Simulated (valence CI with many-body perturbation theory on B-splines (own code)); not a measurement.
# Ds²⁹⁺: E2, M1 decay

Level of theory: relativistic CI+MBPT: three valence electrons over a frozen Dirac-Fock core [Xe] 4f14 5d10, radial functions for each j: 8 s, 8 p, 9 d, 9 f, 6 g, 3 h, 2 i, with the one-electron correlation potential Σ1 (screened to all orders), the two-electron term Σ2, the three-electron term Σ3, Breit, model QED; selected single and double excitations, second order for the rest, scaled by the run's own slope (own B-spline code, finite nucleus).

The last digits are not significant, and no measured levels were compared; by estimate large intervals hold to a few tenths of a per cent, small ones and those within an open d or f shell to about a per cent. Core correlation moves these levels by up to 11000 cm⁻¹, and in measured spectra 5 to 20 % of such shifts remained as error; rates that hang on mixing are uncertain with them. The start configuration was taken from a lighter ion of the sequence.

Lines 1 to 50 of 120 in falling wavelength, among levels below 226890 cm⁻¹, chosen from the decays that carry over 1 % of a level's rate. Wavelengths and rates use the calculated energies. Electric multipoles are in the length gauge, E1 and E2 with the static RPA response of the core. S is in atomic units (e²a₀⁴ for E2 and M2, e²a₀⁶ for E3), for M1 in squared Bohr magnetons. Weak lines are less certain than strong ones. Lines between different terms over intervals too small for the method are left out, as are lines whose strength nearly cancels. Where a level lies close to another of its J and parity, the split of strength between their lines is uncertain. The highest levels of a list are the least certain.

Levels are named by their leading jj configuration (3d3/2^4 stands for four electrons in 3d with j = 3/2), which in mixed levels can hold well under half, so a name can repeat and another be missing. Letters in brackets count levels of one name in rising energy.

```csv
λ vac (Å),Upper,Lower,Type,A (s⁻¹),S (a.u.)
9238,(5f5/2^2 5f7/2) J=7/2 [a],(5f5/2^2 5f7/2) J=9/2 [a],M1,1.78e+01,4.16e+00
7546,(5f5/2^2 5f7/2) J=15/2,(5f5/2^2 5f7/2) J=13/2,M1,2.27e+01,5.80e+00
6109,(5f5/2^3) J=5/2,(5f5/2^3) J=3/2,M1,4.33e+00,2.20e-01
5552,(5f5/2^2 5f7/2) J=9/2 [b],(5f5/2^2 5f7/2) J=7/2 [b],M1,8.89e+01,5.64e+00
4813,(5f5/2^2 5f7/2) J=1/2,(5f5/2^2 5f7/2) J=3/2 [a],M1,5.77e+01,4.77e-01
4765,(5f5/2^2 5f7/2) J=3/2 [b],(5f5/2^2 5f7/2) J=3/2 [a],M1,8.00e+01,1.28e+00
4660,(5f5/2^2 5f7/2) J=3/2 [b],(5f5/2^2 5f7/2) J=5/2 [a],M1,2.60e+01,3.91e-01
4365,(5f5/2 5f7/2^2) J=11/2 [b],(5f5/2 5f7/2^2) J=9/2 [a],M1,7.37e+01,2.73e+00
4352,(5f5/2^2 5f7/2) J=11/2 [b],(5f5/2^2 5f7/2) J=13/2,M1,1.90e+01,6.98e-01
4346,(5f5/2^2 5f7/2) J=13/2,(5f5/2^2 5f7/2) J=11/2 [a],M1,2.22e+02,9.45e+00
3751,(5f5/2 5f7/2^2) J=17/2,(5f5/2 5f7/2^2) J=15/2,M1,1.07e+02,3.76e+00
3167,(5f5/2^2 5f7/2) J=11/2 [b],(5f5/2^2 5f7/2) J=9/2 [a],M1,6.55e+01,9.26e-01
2851,(5f5/2^2 5f7/2) J=5/2 [a],(5f5/2^3) J=5/2,M1,1.74e+02,8.98e-01
2813,(5f5/2^2 5f7/2) J=3/2 [a],(5f5/2^3) J=5/2,M1,9.66e+01,3.19e-01
2803,(5f5/2 5f7/2^2) J=7/2 [b],(5f5/2^2 5f7/2) J=7/2 [c],M1,3.45e+02,2.26e+00
2764,(5f5/2^2 5f7/2) J=7/2 [c],(5f5/2^2 5f7/2) J=9/2 [b],M1,6.92e+01,4.33e-01
2673,(5f5/2^2 5f7/2) J=7/2 [a],(5f5/2^3) J=5/2,M1,4.90e+01,2.78e-01
2629,(5f5/2 5f7/2^2) J=11/2 [a],(5f5/2^2 5f7/2) J=11/2 [b],M1,1.56e+02,1.26e+00
2556,(5f5/2^2 5f7/2) J=9/2 [b],(5f5/2^2 5f7/2) J=9/2 [a],M1,1.20e+02,7.46e-01
2554,(5f5/2 5f7/2^2) J=13/2 [b],(5f5/2 5f7/2^2) J=13/2 [a],M1,8.65e+01,7.48e-01
2401,(5f5/2^3) J=5/2,(5f5/2^3) J=9/2,E2,5.13e-01,2.19e-01
2356,(5f5/2 5f7/2^2) J=3/2 [a],(5f5/2^2 5f7/2) J=5/2 [b],M1,3.34e+02,6.48e-01
2336,(5f5/2 5f7/2^2) J=9/2 [b],(5f5/2^2 5f7/2) J=9/2 [b],M1,9.20e+02,4.35e+00
2309,(5f5/2 5f7/2^2) J=13/2 [a],(5f5/2^2 5f7/2) J=13/2,M1,6.34e+02,4.05e+00
2290,(5f5/2 5f7/2^2) J=7/2 [b],(5f5/2 5f7/2^2) J=7/2 [a],M1,2.01e+02,7.15e-01
2231,(5f5/2 5f7/2 6s) J=7/2 [a],(5f5/2^2 6s) J=5/2,M1,1.57e+03,5.18e+00
2185,(5f5/2^2 5f7/2) J=7/2 [c],(5f5/2^2 5f7/2) J=5/2 [b],M1,7.87e+02,2.43e+00
2174,(5f5/2^2 5f7/2) J=11/2 [b],(5f5/2^2 5f7/2) J=11/2 [a],M1,5.31e+01,2.43e-01
2164,(5f5/2 5f7/2^2) J=7/2 [a],(5f5/2^2 5f7/2) J=7/2 [b],M1,2.07e+02,6.22e-01
2155,(5f5/2 5f7/2^2) J=15/2,(5f5/2^2 5f7/2) J=15/2,M1,1.47e+03,8.73e+00
2097,(5f5/2^2 5f7/2) J=7/2 [b],(5f5/2^3) J=5/2,M1,2.86e+03,7.82e+00
2087,(5f5/2 5f7/2^2) J=9/2 [c],(5f5/2 5f7/2^2) J=7/2 [a],M1,6.12e+02,2.06e+00
2067,(5f5/2 5f7/2^2) J=11/2 [b],(5f5/2^2 5f7/2) J=9/2 [b],M1,6.21e+02,2.44e+00
1983,(5f5/2 5f7/2^2) J=5/2 [a],(5f5/2^2 5f7/2) J=3/2 [b],M1,4.16e+02,7.22e-01
1975,(5f5/2 5f7/2^2) J=9/2 [c],(5f5/2 5f7/2^2) J=9/2 [a],M1,2.75e+02,7.84e-01
1944,(5f5/2^2 5f7/2) J=5/2 [a],(5f5/2^3) J=3/2,M1,2.33e+03,3.81e+00
1926,(5f5/2^2 5f7/2) J=3/2 [a],(5f5/2^3) J=3/2,M1,2.18e+03,2.31e+00
1881,(5f5/2 5f7/2 6s) J=11/2 [a],(5f5/2^2 6s) J=9/2,M1,3.93e+03,1.16e+01
1871,(5f7/2^3) J=9/2,(5f5/2 5f7/2^2) J=9/2 [b],M1,6.71e+02,1.63e+00
1868,(5f5/2^2 5f7/2) J=9/2 [b],(5f5/2^2 5f7/2) J=11/2 [a],M1,1.64e+01,3.96e-02
1860,(5f5/2 5f7/2^2) J=9/2 [a],(5f5/2^2 5f7/2) J=7/2 [a],M1,1.53e+03,3.65e+00
1858,(5f5/2^2 5f7/2) J=11/2 [a],(5f5/2^3) J=9/2,M1,4.80e+03,1.37e+01
1845,(5f5/2^2 5f7/2) J=7/2 [c],(5f5/2^2 5f7/2) J=7/2 [b],M1,3.21e+02,5.97e-01
1804,(5f7/2^3) J=15/2,(5f5/2 5f7/2^2) J=15/2,M1,2.19e+03,7.61e+00
1788,(5f5/2 5f7/2^2) J=11/2 [b],(5f5/2^2 5f7/2) J=11/2 [b],M1,2.02e+03,5.14e+00
1782,(5f5/2^2 5f7/2) J=5/2 [b],(5f5/2^3) J=5/2,M1,1.65e+03,2.07e+00
1770,(5f5/2 5f7/2^2) J=7/2 [a],(5f5/2^2 5f7/2) J=7/2 [a],M1,1.17e+03,1.92e+00
1769,(5f5/2^2 5f7/2) J=3/2 [b],(5f5/2^3) J=5/2,M1,9.68e+02,7.95e-01
1763,(5f5/2 5f7/2^2) J=1/2,(5f5/2^2 5f7/2) J=3/2 [b],M1,2.99e+03,1.21e+00
1757,(5f5/2 5f7/2^2) J=1/2,(5f5/2^2 5f7/2) J=1/2,M1,3.89e+02,1.57e-01
```

Timing: the calculation behind this took 3.1 min (wall time) on one thread of Intel Xeon at 2.3 GHz. The host was shared, so the time is rough.
